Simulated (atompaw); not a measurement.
## carbon (C): PAW (atompaw) pseudisation with PBE, scalar-relativistic reference atom.

atompaw 4.2.0.5 input, output lines left out:

```
C 6
GGA-PBE scalarrelativistic loggrid 1500 logderivrange -3 5 201
2 2 0 0 0 0
2 1 2
0 0 0
c
v
v
1
3.00 2.40 2.10 1.90
y
1.85
n
y
2.55
n
custom rrkj gramschmidtortho sinc
bessel
1.00
3.00
3.00
3.00
```

All-electron outer shells of the reference configuration (PBE, scalar-relativistic, ld1.x):

```csv
shell,level (eV),outermost node (bohr),outermost maximum (bohr)
1s,-273.38,–,0.17
2s,-13.75,0.38,1.22
2p,-5.29,–,1.20
```

Results:

```json
{"Cutoffs needed": "30 Ry and 40 Ry (the cutoffs (Ry, on a coarse ladder) from which the occupation-weighted sum of valence levels, in a spherical-Bessel basis at the reference potential, stays within 10 and 1 mRy of its value at 400 Ry)", "Ghost test": "no extra level below or beside the all-electron valence levels (s, p, d, f tested) (spherical-Bessel basis up to 400 Ry, 20 bohr box)", "Lowest eigenvalue of the overlap operator": "0.69 (s channel)", "Overlap eigenvalues printed by atompaw (projector basis)": "0.3, 0.561, 17.5, 132", "Share of each valence orbital outside the PAW sphere": "2s 4 %, 2p 12 %"}
```

Generation and tests took about 1.3 s on one core of a shared server CPU.
